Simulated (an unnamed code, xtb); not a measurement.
Relative energy of two isomers of C4H7FOS

We compare I, `CS[C@H](F)C(C)=O`, a singlet, with II, `CC(=O)CSCF`, a singlet. Both are isolated molecules in the gas phase, relaxed with PBE-D3(BJ)/def2-SVP; each stands in its lowest conformer found.

Energies in hartree; the thermal terms are from GFN2-xTB frequencies at re-optimised GFN2-xTB minima (ideal gas, soft modes damped towards free rotors, one conformer each, 298.15 K, 1 atm) and include the zero-point energy:

|  | I | II |
| --- | --- | --- |
| E, CCSD(T)/def2-SVP | −728.120394 | −728.121564 |
| E, MP2/def2-SVP | −728.026418 | −728.027846 |
| E, MP2/def2-TZVPP | −728.834455 | −728.837314 |
| zero-point energy | 0.102685 | 0.103389 |
| H(298 K) − E | 0.112597 | 0.113043 |
| G(298 K) − E | 0.068571 | 0.069093 |

Task: Correct the CCSD(T) difference for the basis set by the MP2 change, then work out ΔE, ΔE₀, ΔH and ΔG for I → II in kcal/mol (1 Eh = 627.51 kcal/mol) and the equilibrium ratio [II]/[I].

Result: 1. Differences II − I: CCSD(T) −0.001170, MP2 in the small set −0.001428, MP2 in the large set −0.002859 Eh.
2. ΔE = −0.001170 + (−0.002859 − (−0.001428)) = −0.002601 Eh = −1.63 kcal/mol.
3. ΔE₀ = ΔE + ΔZPE = −0.002601 + (+0.000704) Eh = −1.19 kcal/mol.
4. ΔH = ΔE + (+0.000446) Eh = −1.35 kcal/mol.
5. ΔG = ΔE + (+0.000522) Eh = −1.30 kcal/mol, so ΔS = (ΔH − ΔG)/T = −0.7 J/(mol K).
6. kT = 0.9442 mEh, so K = [II]/[I] = exp(−ΔG/kT) = exp(+2.20) ≈ 9.

The sums favour II, but ΔE leans on the basis-set step (CCSD(T) alone has the other sign or is under 1 kcal/mol), so the order isn't settled. An error of 1 kcal/mol in ΔG would change K by a factor of 5.4. Mirror images and further conformers aren't counted.

As drawn, both hold the same kinds of bond in the same numbers. Structure I has 2 methyl groups, II 1.

Other levels gave ΔE = −1.8 (GFN2-xTB); −1.1 (HF/STO-3G, GFN2-xTB geometries); 0.0 (r2SCAN-D4/def2-SVP, GFN2-xTB geometries); −0.3 (PBE-D3(BJ)/def2-SVP); −1.3 (HF/def2-SVP); −0.9 (MP2/def2-SVP); −0.7 (CCSD(T)/def2-SVP) kcal/mol. The correlated steps freeze 11 core orbitals. Programs: unnamed code, xtb 6.7.1.

Wall times with 14 atoms in the input: unnamed code (10 runs), 0.2 to 29 s each. They ran on 4 threads of Arm Neoverse V1. The times give a sense of scale. The hosts were shared with other jobs. The unnamed code was a development build.
